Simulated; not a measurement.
`O[SiH2][CH2][GaH2]` + `B1CN1` → `[GaH2][N]1BC1` + `C[SiH2]O` at 400 K and 1 bar (ligand exchange at a Ga–C bond).

Program: an electronic-structure code. Geometries: PBE0-D4/def2-TZVP. ΔE: electronic, gas phase. CCSD(T)/CBS adds triple-zeta CCSD(T) − MP2 to the extrapolated MP2 energy (def2 sets, frozen cores). This one scheme is used for every species. For Ga outer-core shells are correlated without core-valence functions, which leaves a few kJ/mol of doubt a bond. Scalar relativity is left out up to krypton. Each species was taken in one conformer, which may not be the lowest. Close contacts that the SMILES don't draw, and that count in the energies: Ga···O 2.24 Å in `O[SiH2][CH2][GaH2]`.

```json
{"species": "`O[SiH2][CH2][GaH2]`", "CCSD(T)/CBS energy (Eh)": "-2330.50549", "H − E (kJ/mol)": "222.7", "S (J/(mol·K))": "387.1"}
{"species": "`B1CN1`", "CCSD(T)/CBS energy (Eh)": "-119.91915", "H − E (kJ/mol)": "159.9", "S (J/(mol·K))": "273.3"}
{"species": "`[GaH2][N]1BC1`", "CCSD(T)/CBS energy (Eh)": "-2044.47092", "H − E (kJ/mol)": "179.4", "S (J/(mol·K))": "349.7"}
{"species": "`C[SiH2]O`", "CCSD(T)/CBS energy (Eh)": "-405.96945", "H − E (kJ/mol)": "203.1", "S (J/(mol·K))": "323.7"}
```

H − E and S are ideal-gas, rigid-rotor, harmonic terms from PBE0-D4/def2-TZVP, for one conformer and one mirror image of each species. 1 Eh = 2625.50 kJ/mol, R = 8.31446 J/(mol·K).

By hand: ΔE, ΔH, ΔS and ΔG.

ΔE = (-2044.47092) + (-405.96945) − (-2330.50549) − (-119.91915) = -0.01573 Eh = -41.3 kJ/mol. Δ(H − E) = 179.4 + 203.1 − 222.7 − 159.9 = -0.1, so ΔH = -41.4 kJ/mol. ΔS = 349.7 + 323.7 − 387.1 − 273.3 = 13.0 J/(mol·K). ΔG = -41.4 − 400 × (13.0)/1000 = -46.6 kJ/mol.

By hand: the equilibrium constant, and the temperature at which ΔG would vanish if ΔH and ΔS stayed fixed.

log₁₀ K = −ΔG/(RT ln 10) = 6.1. ΔH and −TΔS have one sign here, so there is no such temperature.

The number of gas molecules stays the same, so ΔS is small and ΔH decides. A doubt of 5 kJ/mol in ΔE shifts log₁₀ K by 0.7 here. Other conformers and mirror images would add mixing entropy, several J/(mol·K) or more a flexible species. Modes under 60 cm⁻¹, often nearly free rotors, make the harmonic entropy too high. These are equilibria of isolated gas molecules and say nothing of rates. Largest T1 diagnostic: 0.014 (customary marks: 0.02 for closed shells, 0.045 for open ones).

Wall-clock times of runs on species here (7 to 11 atoms): PBE0-D4/def2-TZVP relaxation (4 runs), 7 to 68 s each on 2 threads, plus one NVIDIA H100 GPU for one of the runs; PBE0-D4/def2-TZVP vibrational analysis (4 runs), 29 s to 3.1 min each on 2 threads, plus one NVIDIA H100 GPU for one of the runs. They ran on various AMD EPYC, Arm Neoverse and Intel Xeon processors (where recorded). Some hosts and some GPUs were shared with other jobs. The program was a development build.
